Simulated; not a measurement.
Isolated molecules relaxed with PBE0-D4/def2-TZVP; ΔE leaves out vibrations. CBS: MP2 limit from def2 TZ/QZ plus the TZ coupled-cluster correction, frozen cores. This one scheme is used for every species. DFT in def2-TZVPP. Each species was taken in one conformer, which may not be the lowest.

Consider the silylene formation by 1,1-elimination: `CB[SiH2]N` → `BC` + `N[SiH]`.

`CB[SiH2]N`:

Cartesian coordinates in Å:
```
C -0.041 1.018 -1.865
B -0.358 0.736 -0.369
Si 0.366 -0.864 0.613
N -0.385 -1.048 2.157
H 0.441 0.213 -2.422
H 0.639 1.885 -1.874
H -0.926 1.362 -2.411
H -1.010 1.558 0.220
H 1.862 -0.697 0.651
H 0.147 -2.125 -0.155
H -0.138 -1.815 2.762
H -0.596 -0.223 2.694
```

`BC`:

Z-matrix (Å, degrees):
```
C
B 1 1.548
H 1 1.091 2 115.2
H 1 1.105 2 103.3 3 -114.8
H 1 1.091 2 115.2 3 130.4
H 2 1.199 1 120.9 3 -157.0
H 2 1.199 1 120.9 3 26.7
```

`N[SiH]`:

Cartesian coordinates in Å:
```
N 0.434 -0.329 -0.144
Si -0.164 0.943 0.823
H -0.087 -0.851 -0.832
H 1.390 -0.643 -0.076
H -1.574 0.880 0.228
```

Problem. Is it downhill or uphill in electronic energy at CCSD(T)/CBS, and by how much? (Best estimate.)

Solution. The calculation gave: Uphill: ΔE = +1.37 eV.

Problem. What do these levels give: B97M-V, PBE, revPBE, r2SCAN0, HF/def2-TZVPP, SCS-MP2/def2-QZVPP? (Best estimate.)

Solution. Computed: B97M-V 1.37, PBE 1.32, revPBE 1.18, r2SCAN0 1.53, HF/def2-TZVPP 1.21, SCS-MP2/def2-QZVPP 1.35 eV.

Largest T1 diagnostic among the species: 0.015.

At CCSD(T), def2-SVP lies −0.20 eV from the extrapolated value and def2-TZVPP −0.06 eV. From PBE to PBE0 (25 % exact exchange), in def2-TZVPP and without D4, ΔE moves by +0.11 eV.

Wall-clock times of runs on species here (5 to 12 atoms): CCSD(T)/def2-SVP single point (3 runs), 0.61 to 5.5 s each; PBE0-D4/def2-TZVPP single point (3 runs), 0.96 to 4.1 s each; CCSD(T)/def2-TZVPP single point (3 runs), 4.5 s to 9.4 min each; PBE0-D4/def2-TZVP relaxation (3 runs), 7 s to 2.5 min each; MP2/def2-QZVPP single point, 28 s; PBE0-D4/def2-TZVP vibrational analysis (3 runs), 22 s to 3.1 min each. They ran on 2 threads of AMD EPYC 7R13 or Arm Neoverse V2 (where recorded). Some hosts were shared, and the program was a development build.
